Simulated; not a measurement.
System: WH$_{6}$ (charge 0, singlet). SMILES: [WH6]

Atoms: W1, H2, H3, H4, H5, H6, H7. Bonds: W1-H2, W1-H3, W1-H4, W1-H5, W1-H6, W1-H7.

Optimised bond lengths (Å) and angles (degrees) at several levels: HF/def2-TZVP with the program; SVWN5/def2-TZVP with the program; B3LYP-D3(BJ)/def2-TZVP with the program; PBE0/def2-TZVP with the program; MP2/def2-TZVP with the program.

```
coordinate  HF/def2-TZVP  SVWN5/def2-TZVP  B3LYP-D3(BJ)/def2-TZVP  PBE0/def2-TZVP  MP2/def2-TZVP
----------  ------------  ---------------  ----------------------  --------------  -------------
W1-H2                  …            1.666                   1.668           1.658          1.661
W1-H4                  …            1.709                   1.713           1.706          1.709
H2-W1-H3               …             61.3                    63.0            62.0           60.3
H2-W1-H4               …            117.1                   119.7           118.4          117.7
H2-W1-H6               …             65.9                    67.7            67.0           67.4
H4-W1-H6               …            115.8                   113.7           114.8          115.2
```

Complete the blanks.


- W1-H2, HF/def2-TZVP: 1.661
- W1-H4, HF/def2-TZVP: 1.721
- H2-W1-H3, HF/def2-TZVP: 64.3
- H2-W1-H4, HF/def2-TZVP: 122.1
- H2-W1-H6, HF/def2-TZVP: 69.7
- H4-W1-H6, HF/def2-TZVP: 111.2
